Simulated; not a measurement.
Isoelectronic series with 71 electrons, all held in the configuration [Xe] 4f14 5d1 6s2, which need not be the ground one along the series. Method: scalar-relativistic Kohn-Sham, r2SCAN, spin-unpolarised, spherical densities, finite nucleus; meta-GGA in the generalised Kohn-Sham scheme; Fermi nuclear charge, rms radius of each element as measured or else 0.836 A^(1/3) + 0.57 fm; computed with a radial shooting solver on a logarithmic mesh with Libxc functionals. Total energies (hartree) and mean radii <r> (bohr):

ion    E (hartree)      5d     6s
Lu     -14562.9904   2.887  3.690
Hf+    -15077.5118   2.159  3.140
Ta2+   -15603.0323   1.859  2.782
W3+    -16139.6018   1.671  2.524
Re4+   -16687.3015   1.536  2.325
Os5+   -17246.1633   1.431  2.165
Ir6+   -17816.3573   1.344  2.031
Pt7+   -18397.8934   1.271  1.916
Au8+   -18990.9198   1.208  1.817
Hg9+   -19595.5036   1.153  1.730
Tl10+  -20211.8015   1.104  1.652
Pb11+  -20839.8859   1.059  1.582
Bi12+  -21479.9092   1.019  1.518
Po13+  -22131.9474  0.9828  1.460
At14+  -22796.3173  0.9492  1.407
Rn15+  -23472.6048  0.9183  1.358
Fr16+  -24161.7142  0.8896  1.313
Ra17+  -24863.3967  0.8629  1.271

5d drops below 6s between Hf+ and Ta2+.

Time and hardware: 18 timed runs behind this took 0.11 to 0.16 s of wall time each (median 0.11 s), on one thread (processor not recorded).
